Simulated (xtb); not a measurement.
Intended: H3Si (SMILES [SiH3-]), charge -1, singlet, single point at an unrelaxed geometry with tetrahedral H–Si–H angles, xtb with GFN2-xTB with ALPB(water).

Input for xtb:
```
$ xtb mol.xyz --gfn 2 --chrg -1 --uhf 0 --alpb water --json

# file mol.xyz
4

Si    0.40446564    0.40446564    0.40446564
H    -1.21339503   -1.21339503    2.02232632
H    -1.21339503    2.02232632   -1.21339503
H     2.02232632   -1.21339503   -1.21339503
```

What the program printed (banner, timings and long lists left out):

```
   ID    Z sym.   atoms
    1   14 Si     1
    2    1 H      2-4

           -------------------------------------------------
          |                Calculation Setup                |
           -------------------------------------------------

molecular fragmentation (1/2 indicates fragments):
1222
# atoms in fragment 1/2:     1     3
 fragment masses (1/2) :       28.09        3.02
CMA distance (Bohr)    :   1.765
constraining FC (au)   :  0.0500

           -------------------------------------------------
          |                 G F N 2 - x T B                 |
           -------------------------------------------------

      * Solvation model:               ALPB
        Solvent                        water
        Parameter file                 internal GFN2-xTB/ALPB
        Dielectric constant                8.0200E+01
        Reference state                gsolv [1 M gas/solution]
        Free energy shift                  1.0808E-03 Eh       6.7819E-01 kcal/mol
        Temperature                        2.9815E+02 K
        Density                            1.0000E+00 kg/L
        Solvent mass                       1.8000E+01 g/mol
        Interaction kernel             P16
        Born radius scaling (c1)           1.4744E+00
        Born radii integrator          GBOBC
        Born offset                        0.0000E+00 a0       0.0000E+00 AA
        H-bond correction              true
        Ion screening                  false
        Surface tension                    1.0000E-05 Eh       1.5569E+01 dyn/cm
        Grid points                               230 per atom

          ...................................................
          :                      SETUP                      :
          :.................................................:
          :  # basis functions                  13          :
          :  # atomic orbitals                  12          :
          :  # shells                            6          :
          :  # electrons                         8          :
          :  max. iterations                   250          :
          :  Hamiltonian                  GFN2-xTB          :
          :  restarted?                      false          :
          :  GBSA solvation                   true          :
          :  PC potential                    false          :
          :  electronic temp.          300.0000000     K    :
          :  accuracy                    1.0000000          :
[...]
         :: total energy              -3.378457512256 Eh    ::
[...]
         9                         -0.1564361              -4.2568
        10                         -0.1532253              -4.1695
        11                         -0.1227417              -3.3400
        12                         -0.1227417              -3.3400
      -------------------------------------------------------------
                  HL-Gap            0.0413188 Eh            1.1243 eV
             Fermi-level           -0.4814224 Eh          -13.1002 eV

     #   Z          covCN         q      C6AA      α(0)
     1  14 Si       0.000     0.981   251.482    34.450
     2   1 H        0.000    -0.660  1181.735    62.857
     3   1 H        0.000    -0.660  1181.735    62.857
     4   1 H        0.000    -0.660  1181.735    62.857

 Mol. C6AA /au·bohr⁶  :      14116.864757
 Mol. C8AA /au·bohr⁸  :     241525.237145
 Mol. α(0) /au        :        223.022232

Wiberg/Mayer (AO) data.
largest (>0.10) Wiberg bond orders for each atom

 ---------------------------------------------------------------------------
     #   Z sym  total        # sym  WBO       # sym  WBO       # sym  WBO
 ---------------------------------------------------------------------------
     1  14 Si   1.692 --     2 H    0.564     4 H    0.564     3 H    0.564
     2   1 H    0.564 --     1 Si   0.564
     3   1 H    0.564 --     1 Si   0.564
     4   1 H    0.564 --     1 Si   0.564
 ---------------------------------------------------------------------------

Topologies differ in total number of bonds
Writing topology from bond orders to xtbtopo.mol

molecular dipole:
                 x           y           z       tot (Debye)
 q only:        1.254       1.254       1.254
   full:        0.976       0.976       0.976       4.297
molecular quadrupole (traceless):
                xx          xy          yy          xz          yz          zz
 q only:       -0.000      13.009      -0.000      13.009      13.009       0.000
  q+dip:       -0.000      11.747      -0.000      11.747      11.747       0.000
   full:       -0.000      12.170      -0.000      12.170      12.170       0.000

           -------------------------------------------------
          | TOTAL ENERGY               -3.378457512256 Eh   |
          | GRADIENT NORM               0.031307258654 Eh/α |
          | HOMO-LUMO GAP               1.124340507275 eV   |
           -------------------------------------------------

normal termination of xtb
```

**Question.** Find the mistake and give the fix.

**Answer.** Coordinates in bohr were typed where the program reads ångström. The run ends without an error, but with the wrong result: -3.37846 Eh against -3.44994 Eh for the correct input (44.85 kcal/mol). Signs: gap 1.12 eV in place of 4.04 eV; coordination number (covCN) of Si 0.000 in place of 2.737. The gradient norm is no guide here (0.031 Eh/bohr in place of 0.040 Eh/bohr), since the intended geometry is not a minimum either. Mend: convert the coordinates to ångström or declare the unit.
```diff
-Si    0.40446564    0.40446564    0.40446564
-H    -1.21339503   -1.21339503    2.02232632
-H    -1.21339503    2.02232632   -1.21339503
-H     2.02232632   -1.21339503   -1.21339503
+Si     0.21403400     0.21403400     0.21403400
+H     -0.64210100    -0.64210100     1.07016900
+H     -0.64210100     1.07016900    -0.64210100
+H      1.07016900    -0.64210100    -0.64210100
```
